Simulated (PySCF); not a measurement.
PySCF input (HF/def2-TZVPD):

```python
from pyscf import gto, scf, dft

mol = gto.M(
    atom='''
    F    -0.00000000   -0.00000000   -1.20332382
    B     0.00000000    0.00000000    0.02582666
    O     0.00000000    0.00000000    1.33759763
    ''',
    basis='def2-tzvpd',
    charge=1,
    spin=1,
    symmetry='C2v',
    verbose=4,
)

mf = scf.UHF(mol).density_fit(auxbasis='def2-universal-jkfit')
mf.conv_tol = 1e-9
mf.max_cycle = 100
mf.max_memory = 1500
mf.kernel()
if not mf.converged:
    mf = mf.newton()
    mf.kernel(mf.make_rdm1())
mf.analyze()
```

Output:

```
PySCF version 2.14.0

[INPUT] verbose = 4
[INPUT] num. atoms = 3
[INPUT] num. electrons = 21
[INPUT] charge = 1
[INPUT] spin (= nelec alpha-beta = 2S) = 1
[INPUT] symmetry C2v subgroup None
[INPUT] Mole.unit = angstrom
[INPUT] Symbol           X                Y                Z      unit          X                Y                Z       unit  Magmom
[INPUT]  1 F      0.000000000000   0.000000000000  -1.203323820000 AA    0.000000000000   0.000000000000  -2.273952458965 Bohr   0.0
[INPUT]  2 B      0.000000000000   0.000000000000   0.025826660000 AA    0.000000000000   0.000000000000   0.048805314112 Bohr   0.0
[INPUT]  3 O      0.000000000000   0.000000000000   1.337597630000 AA    0.000000000000   0.000000000000   2.527693185567 Bohr   0.0

nuclear repulsion = 50.5046500214722
point group symmetry = Coov, use subgroup C2v
symmetry origin: [ 0.00000000e+00  0.00000000e+00 -3.43586573e-09]
symmetry axis x: [1. 0. 0.]
symmetry axis y: [0. 1. 0.]
symmetry axis z: [0. 0. 1.]
num. orbitals of irrep A1 = 53
num. orbitals of irrep A2 = 12
num. orbitals of irrep B1 = 26
num. orbitals of irrep B2 = 26
number of shells = 41
number of NR pGTOs = 162
number of NR cGTOs = 117
basis = def2-tzvpd
ecp = {}

******** <class 'pyscf.df.df_jk.DFSymAdaptedUHF'> ********
method = DFSymAdaptedUHF
initial guess = minao
damping factor = 0
level_shift factor = 0
DIIS = <class 'pyscf.scf.diis.CDIIS'>
diis_start_cycle = 1
diis_space = 8
diis_damp = 0
SCF conv_tol = 1e-09
SCF conv_tol_grad = None
SCF max_cycles = 100
direct_scf = False
number electrons alpha = 11  beta = 10
Freeze 0 electrons in irreps []
    21 free electrons in irreps A1 A2 B1 B2
Set gradient conv threshold to 3.16228e-05
******** <class 'pyscf.df.df.DF'> ********
auxbasis = def2-universal-jkfit
init E= -199.308167353054
alpha HOMO (B1) = -0.497522629702904  LUMO (A1) = -0.00925968118576037
beta  HOMO (B1) = -0.497522629702904  LUMO (B2) = -0.497522629702904

WARN: HOMO -0.497522629702904 >= LUMO -0.497522629702904

WARN: alpha-B1 HOMO -0.497522629702904 > system LUMO -0.497522629702904

WARN: alpha-B2 HOMO -0.497522629702904 > system LUMO -0.497522629702904

WARN: beta-B1 HOMO -0.497522629702904 > system LUMO -0.497522629702904
[...]
beta  HOMO (B1) = -0.89389813492924  LUMO (B2) = -0.333565216484961
  HOMO = -0.893898134929  LUMO = -0.333565216485  gap/eV = 15.24744
Extra cycle  E= -198.752138333726  delta_E= -2.18e-11  |g|= 2.94e-06  |ddm|= 4.87e-06
converged SCF energy = -198.752138333726  <S^2> = 0.75663325  2S+1 = 2.0066223
**** SCF Summaries ****
Total Energy =                        -198.752138333726265
Nuclear Repulsion Energy =              50.504650021472195
One-electron Energy =                 -367.853594964925549
Two-electron Energy =                  118.596806609727096
Two-electron Coulomb Energy =          140.573978442166066
DFT Exchange-Correlation Energy =      -21.977171832438970
HOMO-LUMO gap [eV] =                    15.247435343500451
Wave-function symmetry = B2
alpha occupancy for each irrep:     A1   A2   B1   B2
                                     7    0    2    2
beta  occupancy for each irrep:     A1   A2   B1   B2
                                     7    0    2    1
**** MO energy ****
alpha MO #1 (A1 #1), energy= -26.7041152083879 occ= 1
alpha MO #2 (A1 #2), energy= -21.023715809028 occ= 1
alpha MO #3 (A1 #3), energy= -8.13191258146467 occ= 1
alpha MO #4 (A1 #4), energy= -2.02512588114573 occ= 1
alpha MO #5 (A1 #5), energy= -1.78728103268422 occ= 1
alpha MO #6 (A1 #6), energy= -1.16372533715882 occ= 1
alpha MO #7 (B2 #1), energy= -1.08119486444773 occ= 1
alpha MO #8 (B1 #1), energy= -1.06939834459447 occ= 1
alpha MO #9 (A1 #7), energy= -1.04681038734451 occ= 1
alpha MO #10 (B2 #2), energy= -1.02303134251065 occ= 1
alpha MO #11 (B1 #2), energy= -0.941467855924498 occ= 1
alpha MO #12 (A1 #8), energy= -0.18122369014808 occ= 0
alpha MO #13 (B2 #3), energy= -0.152146766755648 occ= 0
alpha MO #14 (B1 #3), energy= -0.134621391063344 occ= 0
alpha MO #15 (A1 #9), energy= -0.0611420949254706 occ= 0
alpha MO #16 (A1 #10), energy= -0.0502264140482528 occ= 0
alpha MO #17 (B2 #4), energy= -0.0460516963902888 occ= 0
alpha MO #18 (B1 #4), energy= -0.0413379839603276 occ= 0
alpha MO #19 (A1 #11), energy= -0.0129445728552819 occ= 0
alpha MO #20 (A2 #1), energy= -0.0124302518366673 occ= 0
alpha MO #21 (A1 #12), energy= -0.0112326867010704 occ= 0
alpha MO #22 (B2 #5), energy= -0.00132534749106439 occ= 0
alpha MO #23 (B1 #5), energy= 0.00111778024151987 occ= 0
alpha MO #24 (A1 #13), energy= 0.0707838300948467 occ= 0
alpha MO #25 (B2 #6), energy= 0.117650468974653 occ= 0
alpha MO #26 (A1 #14), energy= 0.119967377581659 occ= 0
alpha MO #27 (B1 #6), energy= 0.122456045644064 occ= 0
alpha MO #28 (B2 #7), energy= 0.147860324149806 occ= 0
alpha MO #29 (B1 #7), energy= 0.154525960326026 occ= 0
alpha MO #30 (A1 #15), energy= 0.158964271863262 occ= 0
alpha MO #31 (A1 #16), energy= 0.188357165564373 occ= 0
alpha MO #32 (A1 #17), energy= 0.23764102728882 occ= 0
alpha MO #33 (A2 #2), energy= 0.274958183436278 occ= 0
alpha MO #34 (A1 #18), energy= 0.275105365403334 occ= 0
alpha MO #35 (A2 #3), energy= 0.341633935101872 occ= 0
alpha MO #36 (A1 #19), energy= 0.341666074416043 occ= 0
alpha MO #37 (B2 #8), energy= 0.374439362377348 occ= 0
alpha MO #38 (B1 #8), energy= 0.38592547896276 occ= 0
alpha MO #39 (A1 #20), energy= 0.40616865161817 occ= 0
alpha MO #40 (B2 #9), energy= 0.482542630143958 occ= 0
alpha MO #41 (B1 #9), energy= 0.48425891438217 occ= 0
alpha MO #42 (A1 #21), energy= 0.499100455913627 occ= 0
alpha MO #43 (A2 #4), energy= 0.564166205907409 occ= 0
alpha MO #44 (A1 #22), energy= 0.564228785788089 occ= 0
alpha MO #45 (B2 #10), energy= 0.604166287734739 occ= 0
alpha MO #46 (A1 #23), energy= 0.621058702762749 occ= 0
alpha MO #47 (B1 #10), energy= 0.631444557413737 occ= 0
alpha MO #48 (A1 #24), energy= 0.700236404156414 occ= 0
alpha MO #49 (B2 #11), energy= 0.717343845829529 occ= 0
alpha MO #50 (B1 #11), energy= 0.727659869188018 occ= 0
alpha MO #51 (A1 #25), energy= 0.765742430221056 occ= 0
alpha MO #52 (A1 #26), energy= 0.896216397197691 occ= 0
alpha MO #53 (A1 #27), energy= 0.947148052191839 occ= 0
alpha MO #54 (B2 #12), energy= 0.949966478610769 occ= 0
alpha MO #55 (B1 #12), energy= 0.962797969228253 occ= 0
alpha MO #56 (B2 #13), energy= 1.0259750551751 occ= 0
alpha MO #57 (B1 #13), energy= 1.03638600644054 occ= 0
alpha MO #58 (A1 #28), energy= 1.20081201634248 occ= 0
alpha MO #59 (A2 #5), energy= 1.44299539312328 occ= 0
alpha MO #60 (A1 #29), energy= 1.44313999387007 occ= 0
alpha MO #61 (A1 #30), energy= 1.45553608926792 occ= 0
alpha MO #62 (B2 #14), energy= 1.53752998374301 occ= 0
alpha MO #63 (B1 #14), energy= 1.53753215680687 occ= 0
alpha MO #64 (A1 #31), energy= 1.53809228106472 occ= 0
alpha MO #65 (A1 #32), energy= 1.68909234382339 occ= 0
alpha MO #66 (A2 #6), energy= 1.68909737543912 occ= 0
alpha MO #67 (B2 #15), energy= 1.78805393248477 occ= 0
alpha MO #68 (B1 #15), energy= 1.8179941822671 occ= 0
alpha MO #69 (B2 #16), energy= 1.89794300489823 occ= 0
alpha MO #70 (B1 #16), energy= 1.91243823844385 occ= 0
alpha MO #71 (A1 #33), energy= 1.9416501200858 occ= 0
alpha MO #72 (A2 #7), energy= 1.94188618911671 occ= 0
alpha MO #73 (A1 #34), energy= 2.16665107317724 occ= 0
alpha MO #74 (A1 #35), energy= 2.31865777410798 occ= 0
alpha MO #75 (A2 #8), energy= 2.41914197239947 occ= 0
alpha MO #76 (A1 #36), energy= 2.41945142444979 occ= 0
alpha MO #77 (B2 #17), energy= 2.46413980618674 occ= 0
alpha MO #78 (B1 #17), energy= 2.50000041155589 occ= 0
alpha MO #79 (A1 #37), energy= 2.66118931771754 occ= 0
alpha MO #80 (B2 #18), energy= 2.93107007153979 occ= 0
alpha MO #81 (B1 #18), energy= 2.958586854488 occ= 0
alpha MO #82 (A1 #38), energy= 3.11001652852138 occ= 0
alpha MO #83 (B2 #19), energy= 3.15349408862188 occ= 0
alpha MO #84 (B1 #19), energy= 3.18696290297 occ= 0
alpha MO #85 (A1 #39), energy= 3.46429460556887 occ= 0
alpha MO #86 (B2 #20), energy= 3.99777417870099 occ= 0
alpha MO #87 (B1 #20), energy= 4.00435936620135 occ= 0
alpha MO #88 (A1 #40), energy= 4.04554228813928 occ= 0
alpha MO #89 (A1 #41), energy= 4.48856163968674 occ= 0
alpha MO #90 (A1 #42), energy= 5.13787993525069 occ= 0
alpha MO #91 (B2 #21), energy= 5.15330613066492 occ= 0
alpha MO #92 (B1 #21), energy= 5.15332644533557 occ= 0
alpha MO #93 (A2 #9), energy= 5.36985635928503 occ= 0
alpha MO #94 (A1 #43), energy= 5.37077314609587 occ= 0
alpha MO #95 (B2 #22), energy= 5.77740437891107 occ= 0
alpha MO #96 (B1 #22), energy= 5.83022009479226 occ= 0
alpha MO #97 (A1 #44), energy= 6.15128025667726 occ= 0
alpha MO #98 (A2 #10), energy= 6.48423616366888 occ= 0
alpha MO #99 (A1 #45), energy= 6.48447438833746 occ= 0
alpha MO #100 (B2 #23), energy= 6.894296863931 occ= 0
alpha MO #101 (B1 #23), energy= 6.95117542321374 occ= 0
alpha MO #102 (B2 #24), energy= 7.01833135816248 occ= 0
[...]
```
